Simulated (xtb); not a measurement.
xtb input:

```bash
xtb mol.xyz --gfn 2 --sp --chrg 0 --uhf 0
```
mol.xyz:
```
8

O     -0.99833082     1.33813004     0.31779831
B     -0.49002048     0.08318634     0.11462002
O     -1.33999951    -0.97632500     0.18243266
P      1.35053855    -0.26493239    -0.40923234
H     -0.35611228     2.05118488     0.27370992
H     -2.24855984    -0.71293533     0.37675850
H      1.94961506     0.68821183     0.45409051
H      1.55372373    -1.36284740     0.45897828
```

Problem. Which total energy does the run end on?

Solution. -13.99338 Eh (GFN2-xTB).
